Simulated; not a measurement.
Program: an electronic-structure code.

input.yaml

```yaml
crystal:
  periodic: [false, false, false]
  atoms:
    - { symbol: "N", position_ang: [-1.697339, 0.910854, -1.023265] }
    - { symbol: "Y", position_ang: [-0.000104, -0.000403, 0.001334] }
    - { symbol: "N", position_ang: [0.520553, -2.082459, -0.392446] }
    - { symbol: "N", position_ang: [1.17699, 1.171401, 1.416468] }
    - { symbol: H, position_ang: [-2.310716, 0.476171, -1.694651] }
    - { symbol: H, position_ang: [-2.034375, 1.85582, -0.926485] }
    - { symbol: H, position_ang: [1.276861, -2.611252, 0.012869] }
    - { symbol: H, position_ang: [0.05506, -2.720009, -1.019181] }
    - { symbol: H, position_ang: [1.977928, 0.865664, 1.946517] }
    - { symbol: H, position_ang: [1.035133, 2.134202, 1.678841] }
basis:
  gaussian: { orbitals: def2-SVP }
hamiltonian:
  xc: hf
neb:
  order_check: false
  images: 0
  f_tol: 0.05
  max_iterations: 8
  initial_path: idpp
  spring: 0.5
  final_atoms:
    - { symbol: "N", position_ang: [-1.69756647, 0.91144281, -1.02387596] }
    - { symbol: "Y", position_ang: [0.00110627, 0.00054193, -0.00130302] }
    - { symbol: "N", position_ang: [0.52093329, -2.08215852, -0.39250655] }
    - { symbol: "N", position_ang: [1.17708689, 1.17093442, 1.41582982] }
    - { symbol: H, position_ang: [-2.31184526, 0.47702367, -1.69465853] }
    - { symbol: H, position_ang: [-2.03512115, 1.85610223, -0.92572473] }
    - { symbol: H, position_ang: [1.27719445, -2.61010503, 0.01408373] }
    - { symbol: H, position_ang: [0.05550185, -2.72113903, -1.01783421] }
    - { symbol: H, position_ang: [1.03538039, 2.13333169, 1.67973008] }
    - { symbol: H, position_ang: [1.97732076, 0.86401483, 1.94626038] }
```

Command:

```bash
$ dft run input.yaml --threads 1 --pin off --max-ram 2048MiB --backend cpu --events-out ev --progress --plain --runs-dir out
```

Q: Does this input run?

A: The program refused the input.

```
Error: invalid value for `neb.images`: must be ≥ 1; got 0
```

The run behind this (10 atoms in its input) lasted 0.02 s of wall time on one thread of Arm Neoverse V2. The host was shared, so the time is rough. The program was a development build.
